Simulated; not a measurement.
## What each rung costs, and what it gives

The pair of Cl⁻ (SMILES [Cl-], atom 1) and CH3NO (SMILES NC=O, atoms 2–7), both closed shells, in one local arrangement (a lower one may exist), relaxed at PBE0-D4/def2-TZVPD:

```tsv
atom	x (Å)	y (Å)	z (Å)
Cl1	0.3886	-2.9766	-0.0277
N2	0.1007	0.0546	0.4986
C3	-0.2206	0.9229	-0.4545
O4	-0.3538	2.1342	-0.3260
H5	0.2547	0.4074	1.4289
H6	0.1962	-0.9683	0.3129
H7	-0.3658	0.4259	-1.4320
```

Interaction energies are counterpoise-corrected; the time is that of the whole pair.

Computed with an electronic-structure code (basis: as named in each row); correlated methods freeze the cores. B3LYP uses VWN-RPA correlation. Extrapolation: Hartree–Fock as exp(−7.88 √X), correlation as X^−2.97.

Times are rough, for one single point on 4 threads of a shared host (Arm Neoverse V1).

The estimate by CCSD(T) at an estimated basis limit (MP2 extrapolated from triple and quadruple zeta, plus CCSD(T) − MP2 in triple zeta) is -1.034 eV.

```csv
method,basis,time (s),interaction energy (eV),method less estimate
HF,STO-3G,under 1,-0.849,0.185
PBE-D4,STO-3G,under 1,-1.326,-0.292
SPW92,def2-SVP,under 1,-1.396,-0.362
B3LYP-D4,6-31G,under 1,-1.095,-0.061
PBE-D4,def2-SVP,under 1,-1.246,-0.212
PBE0-D4,def2-SVP,under 1,-1.235,-0.201
CCSD(T),def2-SVP,1,-1.026,0.008
PBE-D4,def2-TZVPPD,1,-1.070,-0.036
revPBE-D4,def2-TZVPPD,1,-1.049,-0.015
BLYP-D4,def2-TZVPPD,2,-1.022,0.012
PBE0-D4,def2-TZVPPD,2,-1.076,-0.042
B3LYP-D4,def2-TZVPPD,2,-1.043,-0.009
HSE06-D4,def2-TZVPPD,2,-1.076,-0.042
wB97M-V,def2-SVP,2,-1.173,-0.139
r2SCAN-D4,def2-TZVPPD,2,-1.059,-0.025
B2PLYP,def2-TZVPPD,3,-0.987,0.047
wB97X-V,def2-TZVPPD,5,-1.027,0.007
B97M-V,def2-TZVPPD,5,-1.006,0.028
wB97M-V,def2-TZVPPD,6,-1.020,0.014
MP2,def2-QZVPPD,9,-1.030,0.004
CCSD(T),def2-TZVPPD,54,-0.991,0.043
```

No T1 diagnostic of these runs exceeds 0.018.
